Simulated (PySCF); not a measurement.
PySCF input for B(F)(H)(NCO) (CHBFNO), SMILES B(N=C=O)F, PBE0/def2-TZVPD. The structure is a stationary point at B3LYP-D3(BJ)/def2-SVP. One conformer was computed; it need not be the lowest.

```python
import numpy as np
from pyscf import gto, scf, dft, lo
from pyscf.data import radii
from pyscf.prop.polarizability import rks as pol

mol = gto.M(
    atom='''
    B    -0.49875874   -1.25309372    0.00000000
    F     0.38901657   -2.23297979   -0.00000000
    H    -1.67074825   -1.52616471   -0.00000000
    N    -0.03633828    0.08396457    0.00000000
    C     0.01185515    1.28518310    0.00000000
    O     0.10582874    2.44870010   -0.00000000
    ''',
    basis='def2-TZVPD',
    charge=0,
    spin=0,
    symmetry=True,
    max_memory=1600,
    verbose=4,
)
mf = dft.RKS(mol, xc='pbe0').density_fit(auxbasis='def2-universal-jkfit')
mf.grids.level = 3
mf.conv_tol = 1e-10
mf.max_cycle = 100
mf.kernel()
mf.analyze()

# [left out here: the lines that compute and print the populations, bond orders and multipoles]
```

Output:

```
PySCF version 2.14.0

[INPUT] verbose = 4
[INPUT] num. atoms = 6
[INPUT] num. electrons = 36
[INPUT] charge = 0
[INPUT] spin (= nelec alpha-beta = 2S) = 0
[INPUT] symmetry True subgroup None
[INPUT] Mole.unit = angstrom
[INPUT] Symbol           X                Y                Z      unit          X                Y                Z       unit  Magmom
[INPUT]  1 B     -0.498758740000  -1.253093720000   0.000000000000 AA   -0.942517420833  -2.368003939212   0.000000000000 Bohr   0.0
[INPUT]  2 F      0.389016570000  -2.232979790000   0.000000000000 AA    0.735134775218  -4.219720244789   0.000000000000 Bohr   0.0
[INPUT]  3 H     -1.670748250000  -1.526164710000   0.000000000000 AA   -3.157256615596  -2.884033322876   0.000000000000 Bohr   0.0
[INPUT]  4 N     -0.036338280000   0.083964570000   0.000000000000 AA   -0.068669397038   0.158670041467   0.000000000000 Bohr   0.0
[INPUT]  5 C      0.011855150000   1.285183100000   0.000000000000 AA    0.022402986666   2.428644078920   0.000000000000 Bohr   0.0
[INPUT]  6 O      0.105828740000   2.448700100000   0.000000000000 AA    0.199987334708   4.627372550195   0.000000000000 Bohr   0.0

nuclear repulsion = 133.925713406214
point group symmetry = Cs
symmetry origin: [ 2.09969569e-09 -1.57477192e-09  0.00000000e+00]
symmetry axis x: [ 1.00000000e+00 -9.09640648e-10  0.00000000e+00]
symmetry axis y: [9.09640648e-10 1.00000000e+00 0.00000000e+00]
symmetry axis z: [0. 0. 1.]
num. orbitals of irrep A' = 136
num. orbitals of irrep A" = 64
number of shells = 72
number of NR pGTOs = 277
number of NR cGTOs = 200
basis = def2-TZVPD
ecp = {}


[settings echo left out]
init E= -293.992928118074
HOMO (A') = -0.348054513533846  LUMO (A") = -0.0836691435364093  gap/eV = 7.19429
cycle= 1 E= -293.161490613096  delta_E= 0.831  |g|= 0.814  |ddm|= 2.31
HOMO (A') = -0.286806144127521  LUMO (A") = -0.0525076915249145  gap/eV = 6.37559
cycle= 2 E= -292.831223216874  delta_E= 0.33  |g|=  1.6  |ddm|= 1.53
HOMO (A') = -0.324368912300695  LUMO (A") = -0.0495939416567487  gap/eV = 7.47701
cycle= 3 E= -293.261743218062  delta_E= -0.431  |g|= 0.284  |ddm|= 0.964
HOMO (A') = -0.337242897209244  LUMO (A") = -0.0547113715780918  gap/eV = 7.68807
cycle= 4 E= -293.277623119234  delta_E= -0.0159  |g|= 0.0642  |ddm|= 0.198
HOMO (A') = -0.33839847951381  LUMO (A") = -0.0546691453004635  gap/eV = 7.72067
cycle= 5 E= -293.278387236442  delta_E= -0.000764  |g|= 0.0146  |ddm|= 0.0417
HOMO (A') = -0.337230445175216  LUMO (A") = -0.0542964353989614  gap/eV = 7.69903
cycle= 6 E= -293.278427983276  delta_E= -4.07e-05  |g|= 0.00489  |ddm|= 0.0141
HOMO (A') = -0.337032454524817  LUMO (A") = -0.0540335751216866  gap/eV = 7.70079
cycle= 7 E= -293.278432732528  delta_E= -4.75e-06  |g|= 0.00162  |ddm|= 0.00399
HOMO (A') = -0.337176407078505  LUMO (A") = -0.0540245590031536  gap/eV = 7.70495
cycle= 8 E= -293.2784331678  delta_E= -4.35e-07  |g|= 0.000204  |ddm|= 0.00118
HOMO (A') = -0.337173101640484  LUMO (A") = -0.0540414137796235  gap/eV = 7.70441
cycle= 9 E= -293.278433177322  delta_E= -9.52e-09  |g|= 4.72e-05  |ddm|= 0.000259
HOMO (A') = -0.337170876865265  LUMO (A") = -0.0540369988689109  gap/eV = 7.70447
cycle= 10 E= -293.278433177836  delta_E= -5.14e-10  |g|= 7.7e-06  |ddm|= 4.17e-05
HOMO (A') = -0.337171514569743  LUMO (A") = -0.0540375798964358  gap/eV = 7.70447
cycle= 11 E= -293.278433177858  delta_E= -2.15e-11  |g|= 3.78e-06  |ddm|= 1.19e-05
HOMO (A') = -0.337171507159077  LUMO (A") = -0.0540372445205307  gap/eV = 7.70448
Extra cycle  E= -293.278433177848  delta_E= 9.72e-12  |g|= 8.36e-06  |ddm|= 7.07e-06
converged SCF energy = -293.278433177848
**** SCF Summaries ****
Total Energy =                        -293.278433177848228
Nuclear Repulsion Energy =             133.925713406213902
One-electron Energy =                 -666.973728252826959
Two-electron Energy =                  239.769581668764829
Two-electron Coulomb Energy =          275.301302304920398
DFT Exchange-Correlation Energy =      -35.531720636155569
HOMO-LUMO gap [eV] =                     7.704475716145549
Wave-function symmetry = A'
occupancy for each irrep:     A'   A"
                              15    3
**** MO energy ****
MO #1 (A' #1), energy= -24.7937913990892 occ= 2
MO #2 (A' #2), energy= -19.2792410142807 occ= 2
MO #3 (A' #3), energy= -14.4265644335982 occ= 2
MO #4 (A' #4), energy= -10.3899356568193 occ= 2
MO #5 (A' #5), energy= -6.88077586699777 occ= 2
MO #6 (A' #6), energy= -1.26285844045271 occ= 2
MO #7 (A' #7), energy= -1.16207712387062 occ= 2
MO #8 (A' #8), energy= -0.991638863098505 occ= 2
MO #9 (A' #9), energy= -0.682330068516954 occ= 2
MO #10 (A' #10), energy= -0.570700032647384 occ= 2
MO #11 (A' #11), energy= -0.546785973387611 occ= 2
MO #12 (A' #12), energy= -0.522746863980269 occ= 2
MO #13 (A" #1), energy= -0.512380859263908 occ= 2
MO #14 (A' #13), energy= -0.490149988066818 occ= 2
MO #15 (A" #2), energy= -0.488443113544609 occ= 2
MO #16 (A' #14), energy= -0.405596719443569 occ= 2
[...]
pop of  0 B 3py           0.01176
pop of  0 B 3pz           0.00363
pop of  0 B 4px           0.00159
pop of  0 B 4py           0.00332
pop of  0 B 4pz           0.00011
pop of  0 B 3dxy          0.00246
pop of  0 B 3dyz          0.00373
pop of  0 B 3dz^2         0.00092
pop of  0 B 3dxz          0.00144
pop of  0 B 3dx2-y2       0.00435
pop of  0 B 4dxy          0.00048
pop of  0 B 4dyz          0.00037
pop of  0 B 4dz^2         0.00018
pop of  0 B 4dxz          0.00022
pop of  0 B 4dx2-y2       0.00093
pop of  0 B 5dxy          0.00082
pop of  0 B 5dyz          0.00067
pop of  0 B 5dz^2         0.00024
pop of  0 B 5dxz          0.00007
pop of  0 B 5dx2-y2       0.00084
pop of  0 B 4f-3          0.00043
pop of  0 B 4f-2          0.00011
pop of  0 B 4f-1          0.00033
pop of  0 B 4f+0          0.00029
pop of  0 B 4f+1          0.00045
pop of  0 B 4f+2          0.00001
pop of  0 B 4f+3          0.00056
pop of  1 F 1s            1.99997
pop of  1 F 2s            1.77198
pop of  1 F 3s            0.00301
pop of  1 F 4s            0.00109
pop of  1 F 5s            0.00038
pop of  1 F 6s            0.00020
pop of  1 F 2px           1.83850
pop of  1 F 2py           1.81998
pop of  1 F 2pz           1.82387
pop of  1 F 3px           0.00339
pop of  1 F 3py           0.00224
pop of  1 F 3pz           0.00085
pop of  1 F 4px           0.00071
pop of  1 F 4py           0.00076
pop of  1 F 4pz           0.00092
pop of  1 F 5px           0.00052
pop of  1 F 5py           0.00058
pop of  1 F 5pz           0.00043
pop of  1 F 3dxy          0.00443
pop of  1 F 3dyz          0.00102
pop of  1 F 3dz^2         0.00143
pop of  1 F 3dxz          0.00081
pop of  1 F 3dx2-y2       0.00134
pop of  1 F 4dxy          0.00131
pop of  1 F 4dyz          0.00010
pop of  1 F 4dz^2         0.00051
pop of  1 F 4dxz          0.00012
pop of  1 F 4dx2-y2       0.00020
pop of  1 F 5dxy          0.00014
pop of  1 F 5dyz          0.00004
pop of  1 F 5dz^2         0.00012
pop of  1 F 5dxz          0.00006
pop of  1 F 5dx2-y2       0.00013
pop of  1 F 4f-3          0.00011
pop of  1 F 4f-2          0.00005
pop of  1 F 4f-1          0.00005
pop of  1 F 4f+0          0.00002
pop of  1 F 4f+1          0.00004
pop of  1 F 4f+2          0.00000
pop of  1 F 4f+3          0.00016
pop of  2 H 1s            0.98888
pop of  2 H 2s            0.00510
pop of  2 H 3s            0.00134
pop of  2 H 2px           0.00164
pop of  2 H 2py           0.00112
pop of  2 H 2pz           0.00026
pop of  2 H 3px           0.00060
pop of  2 H 3py           0.00156
pop of  2 H 3pz           0.00049
pop of  3 N 1s            1.99992
pop of  3 N 2s            1.18543
pop of  3 N 3s            0.00488
pop of  3 N 4s            0.00204
pop of  3 N 5s            0.00158
pop of  3 N 6s            0.00049
pop of  3 N 2px           1.44014
pop of  3 N 2py           1.23435
pop of  3 N 2pz           1.41188
pop of  3 N 3px           0.00547
pop of  3 N 3py           0.00247
pop of  3 N 3pz           0.00357
pop of  3 N 4px           0.00059
pop of  3 N 4py           0.00144
pop of  3 N 4pz           0.00050
pop of  3 N 3dxy          0.00163
pop of  3 N 3dyz          0.00045
pop of  3 N 3dz^2         0.00174
pop of  3 N 3dxz          0.00024
pop of  3 N 3dx2-y2       0.00405
pop of  3 N 4dxy          0.00112
pop of  3 N 4dyz          0.00053
pop of  3 N 4dz^2         0.00030
pop of  3 N 4dxz          0.00009
pop of  3 N 4dx2-y2       0.00058
pop of  3 N 5dxy          0.00117
pop of  3 N 5dyz          0.00040
pop of  3 N 5dz^2         0.00031
pop of  3 N 5dxz          0.00005
pop of  3 N 5dx2-y2       0.00106
pop of  3 N 4f-3          0.00106
pop of  3 N 4f-2          0.00006
pop of  3 N 4f-1          0.00066
pop of  3 N 4f+0          0.00034
pop of  3 N 4f+1          0.00008
pop of  3 N 4f+2          0.00051
pop of  3 N 4f+3          0.00109
pop of  4 C 1s            1.99990
pop of  4 C 2s            0.79402
pop of  4 C 3s            0.01217
pop of  4 C 4s            0.00213
pop of  4 C 5s            0.00062
pop of  4 C 6s            0.00008
pop of  4 C 2px           0.85997
pop of  4 C 2py           0.92428
pop of  4 C 2pz           0.82369
pop of  4 C 3px           0.00488
pop of  4 C 3py           0.01323
pop of  4 C 3pz           0.00456
pop of  4 C 4px           0.00034
pop of  4 C 4py           0.00230
pop of  4 C 4pz           0.00021
pop of  4 C 3dxy          0.00780
pop of  4 C 3dyz          0.00679
pop of  4 C 3dz^2         0.00059
pop of  4 C 3dxz          0.00005
pop of  4 C 3dx2-y2       0.00190
pop of  4 C 4dxy          0.00065
pop of  4 C 4dyz          0.00039
pop of  4 C 4dz^2         0.00004
pop of  4 C 4dxz          0.00001
pop of  4 C 4dx2-y2       0.00014
pop of  4 C 5dxy          0.00126
pop of  4 C 5dyz          0.00050
pop of  4 C 5dz^2         0.00015
pop of  4 C 5dxz          0.00002
pop of  4 C 5dx2-y2       0.00054
pop of  4 C 4f-3          0.00277
pop of  4 C 4f-2          0.00002
pop of  4 C 4f-1          0.00167
pop of  4 C 4f+0          0.00051
pop of  4 C 4f+1          0.00009
pop of  4 C 4f+2          0.00086
pop of  4 C 4f+3          0.00140
pop of  5 O 1s            1.99995
pop of  5 O 2s            1.65989
pop of  5 O 3s            0.00929
pop of  5 O 4s            0.00064
pop of  5 O 5s            0.00064
pop of  5 O 6s            0.00026
pop of  5 O 2px           1.59499
pop of  5 O 2py           1.47848
pop of  5 O 2pz           1.54644
pop of  5 O 3px           0.00384
pop of  5 O 3py           0.00168
pop of  5 O 3pz           0.00357
pop of  5 O 4px           0.00077
pop of  5 O 4py           0.00122
pop of  5 O 4pz           0.00061
pop of  5 O 5px           0.00018
pop of  5 O 5py           0.00033
pop of  5 O 5pz           0.00012
pop of  5 O 3dxy          0.00386
pop of  5 O 3dyz          0.00375
pop of  5 O 3dz^2         0.00302
pop of  5 O 3dxz          0.00003
pop of  5 O 3dx2-y2       0.00899
pop of  5 O 4dxy          0.00010
pop of  5 O 4dyz          0.00008
pop of  5 O 4dz^2         0.00052
pop of  5 O 4dxz          0.00000
pop of  5 O 4dx2-y2       0.00153
pop of  5 O 5dxy          0.00073
pop of  5 O 5dyz          0.00061
pop of  5 O 5dz^2         0.00011
pop of  5 O 5dxz          0.00000
pop of  5 O 5dx2-y2       0.00035
pop of  5 O 4f-3          0.00053
pop of  5 O 4f-2          0.00000
pop of  5 O 4f-1          0.00032
pop of  5 O 4f+0          0.00010
pop of  5 O 4f+1          0.00002
pop of  5 O 4f+2          0.00016
pop of  5 O 4f+3          0.00028
 [note: PySCF takes these on meta-Lowdin orbitals]
 ** Mulliken atomic charges  **
charge of    0B =      0.39338
charge of    1F =     -0.28156
charge of    2H =     -0.00100
charge of    3N =     -0.31229
charge of    4C =      0.52946
charge of    5O =     -0.32799
Dipole moment(X, Y, Z, Debye): -0.84616, -0.40122,  0.00000
Mulliken charges [ 0.2179 -0.254   0.0463 -0.0332  0.3358 -0.3128] spin [0. 0. 0. 0. 0. 0.]
lowdin charges [-0.3843  0.1603  0.0842  0.2536 -0.2961  0.1823] spin [0. 0. 0. 0. 0. 0.]
meta_lowdin charges [ 0.3934 -0.2816 -0.001  -0.3123  0.5295 -0.328 ] spin [0. 0. 0. 0. 0. 0.]
IAO charges [ 0.473  -0.3102 -0.007  -0.3851  0.5721 -0.3428] spin [0. 0. 0. 0. 0. 0.]
bond order B1-F2: Mayer 1.283, Wiberg (Lowdin) 2.217
bond order B1-H3: Mayer 0.945, Wiberg (Lowdin) 0.772
bond order F2-H3: Mayer 0.024, Wiberg (Lowdin) 0.184
bond order B1-N4: Mayer 1.211, Wiberg (Lowdin) 1.478
bond order F2-N4: Mayer -0.070, Wiberg (Lowdin) 0.326
bond order H3-N4: Mayer 0.027, Wiberg (Lowdin) 0.171
bond order B1-C5: Mayer 0.079, Wiberg (Lowdin) 0.444
bond order N4-C5: Mayer 2.152, Wiberg (Lowdin) 2.332
bond order N4-O6: Mayer 0.244, Wiberg (Lowdin) 0.542
bond order C5-O6: Mayer 1.861, Wiberg (Lowdin) 3.001
dipole / D [-0.8462 -0.4012  0.    ] traceless quadrupole (Buckingham) / D A [[ 2.7015  1.5438  0.    ]
 [ 1.5438 -7.6825  0.    ]
 [ 0.      0.      4.981 ]]
ESP charges [ 0.5413 -0.2446 -0.1107 -0.4131  0.5505 -0.3234]
Isotropic polarizability 37.3293670631
Polarizability anisotropy 32.7831711729
```

The calculation finished and met its thresholds.
